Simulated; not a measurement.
Reactions of `C=C(F)BCl`.

Program: an electronic-structure code. Geometries: PBE0-D4/def2-TZVP. ΔE: electronic, gas phase. CBS: MP2 limit from def2 TZ/QZ plus the TZ coupled-cluster correction, frozen cores. This one scheme is used for every species. Functionals use def2-TZVPP. Each species was taken in one conformer, which may not be the lowest. Close contacts that the SMILES don't draw, and that count in the energies: B···O 1.69 Å in `OCBBCl`.

```
                                       reaction  CCSD(T)/CBS(def2) (kcal/mol)
            `C=C(F)BCl` + H₂S → `SBCl` + `C=CF`                         -13.7
`C=C(F)BCl` + `CC(O)F` → `CC(O)(F)BCl` + `C=CF`                          10.9
        `C=C(F)BCl` + CH₃NH₂ → `CNBCl` + `C=CF`                             ?
         `C=C(F)BCl` + CH₃SH → `CSBCl` + `C=CF`                         -15.4
  `C=C(F)BCl` + `OCBCl` → `OCBBCl` + `C=C(F)Cl`                          48.9
  `C=C(F)BCl` + `C=CF` → `C=C(F)C(=C)F` + `BCl`                           7.5
            `C=C(F)BCl` + H₂O → `OBCl` + `C=CF`                             ?
```

Fill in the missing values. (Best estimate.)

Computed: `C=C(F)BCl` + CH₃NH₂ → `CNBCl` + `C=CF`: -29.3 kcal/mol; `C=C(F)BCl` + H₂O → `OBCl` + `C=CF`: -27.5 kcal/mol.

Largest T1 diagnostic: 0.013, for `SBCl`.

Wall-clock times of runs on species here (3 to 11 atoms): PBE0-D4/def2-TZVPP single point (17 runs), 0.2 to 10 s each; PBE0-D4/def2-TZVP vibrational analysis (15 runs), 0.8 s to 3.9 min each. They ran on 2 to 4 threads of various AMD EPYC, Arm Neoverse and Intel Xeon processors (where recorded). Some hosts were shared, and the program was a development build.
